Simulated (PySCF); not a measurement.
One of the candidates below gave these computed data.

All candidates are C5H10O2SSi.

| technique | computed result |
| --- | --- |
| Dipole | 4.08 D [PBE0/pcSseg-1] |
| Rotational structure | rotational constants A, B, C: 2.167, 0.928, 0.691 GHz [GFN2-xTB] |
| 13C NMR | chemical shifts (computed TMS as zero) by class: 145.9 (1 C), 138.9 (1 C), 99.2 (1 C), 33.2 (1 C), 30.5 (1 C) ppm [GIAO PBE0/pcSseg-1] |
| NMR, other nuclei | isotropic shieldings of nuclei other than C and H, by class: 285 (1 O), 299 (1 O), 385 (1 Si), 163 (1 S) ppm [GIAO PBE0/pcSseg-1] |
| 1H NMR | chemical shifts (computed TMS as zero) by class: 6.34 (1 H), 6.32 (1 H), 5.10 (3 H), 4.39 (1 H), 2.64 (1 H), 2.36 (1 H), 2.12 (1 H), 1.70 (1 H) ppm [GIAO PBE0/pcSseg-1] |

The electronic properties come from PySCF, for the isolated species, density fitting. Levels stand in brackets. Geometry: GFN2-xTB, one conformer, isolated molecule. NMR classes are plain means over equivalent atoms (diastereotopic ones count apart unless rotation or inversion swaps them), as if these changed places fast.

Task: Which candidate is it?
A. `O=[S@@]1C=CCC[C@H]1O[SiH3]`
B. `CO/C=C/[Si@@H]1OCCS1`
C. `C=C(OC)[SiH2]OC(C)=S`
D. `CCS[C@@H]1C[Si@H]1C(=O)O`
E. `C=C1[C@@H](OC)CS[Si@@H]1O`

Result: A. It is `O=[S@@]1C=CCC[C@H]1O[SiH3]`. Numbering: `[O:1]=[S@@:2]1[CH:3]=[CH:4][CH2:5][CH2:6][C@H:7]1[O:8][SiH3:9]`. 5 carbons fall into 5 classes; from least to most shielded: alkene CH carbon [C3] (145.9 ppm), alkene CH carbon [C4] (138.9 ppm), ring sp3 carbon bound to oxygen [C7] (99.2 ppm), allylic carbon [C5] (33.2 ppm), ring CH2 carbon [C6] (30.5 ppm). Hydrogen classes from least to most shielded: 1 H on an alkene CH carbon, C4 (6.34 ppm), 1 H on an alkene CH carbon, C3 (6.32 ppm), 3 H on an oxygen-bound silicon, Si9 (5.10 ppm), 1 H on an sp3 carbon bound to oxygen, C7 (4.39 ppm), 1 H on an allylic carbon, C5 (2.64 ppm), 1 H on an allylic carbon, C5 (2.36 ppm), 1 H on a ring CH2 carbon, C6 (2.12 ppm), 1 H on a ring CH2 carbon, C6 (1.70 ppm). The other shieldings belong to: 285 ppm, sulfinyl oxygen [O1]; 299 ppm, silyl ether oxygen [O8]; 385 ppm, oxygen-bound silicon [Si9]; 163 ppm, sulfinyl sulfur [S2]. The optimised geometry has point group C1 and is an asymmetric top.

The others, at the same levels:
- `CO/C=C/[Si@@H]1OCCS1` fails: its computed 13C shifts are 168.0 (1 C), 92.0 (1 C), 70.5 (1 C), 55.0 (1 C), 36.2 (1 C) ppm, 1H shifts are 6.88 (1 H), 5.78 (1 H), 4.42 (1 H), 4.02 (1 H), 3.72 (3 H), 3.69 (1 H), 3.05 (1 H), 2.70 (1 H) ppm and rotational constant A is 2.458 GHz (against 2.167 GHz).
- `C=C1[C@@H](OC)CS[Si@@H]1O` fails: its computed 13C shifts are 158.4 (1 C), 132.3 (1 C), 88.2 (1 C), 56.5 (1 C), 40.5 (1 C) ppm, 1H shifts are 6.01 (1 H), 5.94 (1 H), 5.45 (1 H), 3.50 (1 H), 3.29 (3 H), 3.17 (1 H), 3.09 (1 H), 1.62 (1 H) ppm and rotational constant A is 1.554 GHz (against 2.167 GHz).
- `C=C(OC)[SiH2]OC(C)=S` fails: its computed 13C shifts are 234.1 (1 C), 169.6 (1 C), 100.4 (1 C), 55.6 (1 C), 37.7 (1 C) ppm, 1H shifts are 5.06 (2 H), 4.81 (1 H), 4.69 (1 H), 3.64 (3 H), 2.83 (3 H) ppm and rotational constant A is 1.620 GHz (against 2.167 GHz).
- `CCS[C@@H]1C[Si@H]1C(=O)O` fails: its computed 13C shifts are 186.1 (1 C), 42.1 (1 C), 28.3 (1 C), 18.0 (1 C), 14.2 (1 C) ppm, 1H shifts are 6.31 (1 H), 3.34 (1 H), 3.04 (1 H), 2.53 (1 H), 2.20 (1 H), 1.79 (1 H), 1.38 (3 H), 1.16 (1 H) ppm and rotational constant A is 1.912 GHz (against 2.167 GHz).

Each candidate is one conformer, not necessarily the lowest. Dipoles, sizes and rotational constants follow the conformer. The torsions of the flexible species, by atom-mapped SMILES:
- `[CH2:1]=[C:2]([O:3][CH3:4])[SiH2:5][O:6][C:7]([CH3:8])=[S:9]`: C1–C2–O3–C4 -3°, C1–C2–Si5–O6 148°, C2–Si5–O6–C7 -55°, Si5–O6–C7–C8 171°
- `[CH3:1][CH2:2][S:3][C@@H:4]1[CH2:5][Si@H:6]1[C:7](=[O:8])[OH:9]`: C1–C2–S3–C4 69°, C2–S3–C4–C5 145°, C5–Si6–C7–O8 -151°, H–O9–C7–Si6 -179°

The conformers of `O=[S@@]1C=CCC[C@H]1O[SiH3]`, `CO/C=C/[Si@@H]1OCCS1` and `C=C1[C@@H](OC)CS[Si@@H]1O` aren't listed.

Timing: 5 timed runs behind this (PBE0/pcSseg-1 NMR shielding; inputs of 19 atoms) needed 41 s to 1.8 min of wall time each (median 78 s), on one thread of Arm Neoverse N1 or Arm Neoverse V1 (where recorded). Some hosts were shared with other jobs.
